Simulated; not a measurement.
C₂H₁₀HfN₂ (`[CH3][Hf]([CH3])([NH2])[NH2]`). Total charge 0; spin multiplicity 1. Hf takes the def2 core potential.

```json
{"atom": "C1", "x (Å)": "-0.0268", "y (Å)": "-1.8130", "z (Å)": "-1.0411"}
{"atom": "Hf2", "x (Å)": "-0.1934", "y (Å)": "0.0598", "z (Å)": "0.1656"}
{"atom": "C3", "x (Å)": "1.4354", "y (Å)": "1.4308", "z (Å)": "-0.5115"}
{"atom": "N4", "x (Å)": "0.1505", "y (Å)": "-0.4121", "z (Å)": "2.1136"}
{"atom": "N5", "x (Å)": "-2.0231", "y (Å)": "0.9207", "z (Å)": "-0.0538"}
{"atom": "H6", "x (Å)": "-0.8783", "y (Å)": "-2.4889", "z (Å)": "-0.8954"}
{"atom": "H7", "x (Å)": "0.0206", "y (Å)": "-1.5790", "z (Å)": "-2.1130"}
{"atom": "H8", "x (Å)": "0.8763", "y (Å)": "-2.3855", "z (Å)": "-0.7966"}
{"atom": "H9", "x (Å)": "2.4306", "y (Å)": "1.0592", "z (Å)": "-0.2378"}
{"atom": "H10", "x (Å)": "1.3467", "y (Å)": "2.4381", "z (Å)": "-0.0866"}
{"atom": "H11", "x (Å)": "1.4213", "y (Å)": "1.5382", "z (Å)": "-1.6044"}
{"atom": "H12", "x (Å)": "1.0016", "y (Å)": "-0.8499", "z (Å)": "2.4425"}
{"atom": "H13", "x (Å)": "-0.4590", "y (Å)": "-0.2660", "z (Å)": "2.9053"}
{"atom": "H14", "x (Å)": "-2.8845", "y (Å)": "0.4347", "z (Å)": "-0.2657"}
{"atom": "H15", "x (Å)": "-2.2180", "y (Å)": "1.9127", "z (Å)": "-0.0213"}
```

(1) What are the harmonic wavenumbers in cm⁻¹ at PBE0-D4/def2-TZVP (finite differences of forces, unscaled)? (An estimate is asked.)

(2) Is this a minimum?

(3) Give the ideal-gas thermochemistry at 298.15 K and 1 bar (rigid rotor, harmonic oscillator; point group Cs, symmetry number 1).

(4) Rotational constants (cm⁻¹)?

Results:

(1) The program gave: 57, 70, 100, 121, 126, 130, 149, 162, 246, 402, 434, 437, 454, 455, 474, 505, 513, 523, 524, 625, 633, 1174, 1177, 1417, 1419, 1422, 1425, 1541, 1544, 3004, 3005, 3082, 3084, 3089, 3090, 3553, 3559, 3643, 3653.

(2) Yes, all 39 modes are real.

(3) Zero-point energy 305.2 kJ/mol; H(298) − E = 338.7 kJ/mol; entropy 445.3 J/(mol·K), of which translation 177.2, rotation 115.2, vibration 152.8; G(298) − E = 206.0 kJ/mol. Modes under 100 cm⁻¹ are hindered rotations or soft bends, so the harmonic entropy is rough.

(4) 0.08155, 0.08135, 0.07822.

Wall-clock times of runs on this molecule (15 atoms): PBE0-D4/def2-TZVP relaxation, 33 s; PBE0-D4/def2-TZVP vibrational analysis, 2.6 min. They ran on 4 threads of Intel Xeon 6975P-C. The hosts were shared, so the times are rough. The program was a development build.
